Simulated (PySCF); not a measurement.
# NMR parameters of In(NH2Me)Cl3

In(NH2Me)Cl3, CH5Cl3InN, point group C1.

Bonds: In1-N2 2.286 Å, In1-Cl9 2.351 Å, In1-Cl10 2.348 Å, In1-Cl11 2.345 Å, N2-C3 1.468 Å. N2 carries H4, H5; C3 carries H6, H7, H8.

GIAO calculations in PySCF 2.14.0 with density-fitted response routines on the PBE0-D3(BJ)/def2-SVP structure: isolated species, scalar relativity only through the core potential, equivalent atoms averaged; basis pcSseg-1 (def2-TZVP on In).

(1) Give the isotropic shieldings (ppm) with PBE0, wB97X-D.

(2) And the chemical shifts, against references computed in the same way?

(3) Which part of the shielding of Cl9/Cl10/Cl11 depends on the functional?

Answers

(1) 
```
             atoms                             environment   PBE0  wB97X-D
     Cl9/Cl10/Cl11                   chlorine bonded to In    980      996
                N2           nitrogen bonded to C, In, 2 H  220.1    222.0
                C3                 carbon bonded to N, 3 H  156.4    156.0
          H6/H7/H8        hydrogen on a carbon bonded to N  28.49    28.60
             H4/H5  hydrogen on a nitrogen bonded to C, In  29.65    29.77
HOMO–LUMO gap (eV)                                       –   6.92    10.51
```

(2) 
```tsv
atoms	nucleus, reference	PBE0	wB97X-D
Cl9/Cl10/Cl11	35Cl, HCl	-37	-57
N2	15N, NH3	45.6	41.9
C3	13C, TMS	28.0	28.6
H6/H7/H8	1H, TMS	2.78	2.78
H4/H5	1H, TMS	1.61	1.61
```

(3) Diamagnetic: PBE0 1148, wB97X-D 1149 ppm; paramagnetic: PBE0 -168, wB97X-D -153 ppm. The diamagnetic part, set mainly by inner electrons, hardly moves; the paramagnetic part goes with low-lying magnetically allowed excitations and carries the spread.

In is described by an effective core potential, so it has no shielding of its own here; spin–orbit effects on the atoms bonded to it, which can be large, are absent, and the values of these neighbours are rough. The averaged Cl atoms aren't alike in the static structure (σ from 969 to 987 ppm); the average presumes fast exchange among these sites. Experimental scales use liquid or dissolved standards, which lie at an offset from isolated NH3 (liquid NH3: subtract about 20 ppm).

Wall times with 11 atoms in the input: PBE0/pcSseg-1 In:def2-TZVP NMR shielding, 29 s; wB97X-D/pcSseg-1 In:def2-TZVP NMR shielding, 30 s. They ran on one thread of Arm Neoverse V1. This isn't a like-for-like benchmark. The hosts were shared, so the times are rough.
